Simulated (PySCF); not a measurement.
C₄H₅NSi, SMILES N#CC1=CC[SiH2]1.

The structure is a stationary point at B3LYP-D3(BJ)/def2-SVP. This is a generated structure with no PubChem entry under its InChIKey; it may be hypothetical.

Two levels are set side by side: TDA-PBE/def2-SVPD (PySCF) and TDA-B3LYP/def2-SVPD (PySCF). Vertical, same geometry. The lowest singlet is HOMO−1→LUMO 99 % with PBE and HOMO−1→LUMO 98 % with the other functional; states are paired by order. Differences are taken from unrounded values.

```json
[
 {"quantity": "lowest singlet excitation (eV)", "TDA-B3LYP": "5.37"},
 {"quantity": "lowest triplet excitation (TDA) (eV)", "TDA-B3LYP": "3.60"},
 {"quantity": "first bright state (f over 0.05) (eV)", "TDA-B3LYP": "6.01"},
 {"quantity": "its oscillator strength", "TDA-B3LYP": "0.20"}
]
```

### Question
What does TDA-PBE give, and how far is it from TDA-B3LYP? (The exact figures need the calculation; the answer reports its results.)

### Answer

| quantity | TDA-PBE | TDA-PBE minus TDA-B3LYP |
|---|---|---|
| lowest singlet excitation (eV) | 5.02 | -0.35 |
| lowest triplet excitation (TDA) (eV) | 3.58 | -0.02 |
| first bright state (f over 0.05) (eV) | 5.82 | -0.18 |
| its oscillator strength | 0.16 | -0.04 |

Functionals without exact exchange tend to place singlet excitations lower, as here. Differences between two approximate levels are no errors against the true value.

Rough cost on one machine, each run with all the roots and properties that it gave: TDA-B3LYP against TDA-PBE about 3 times.
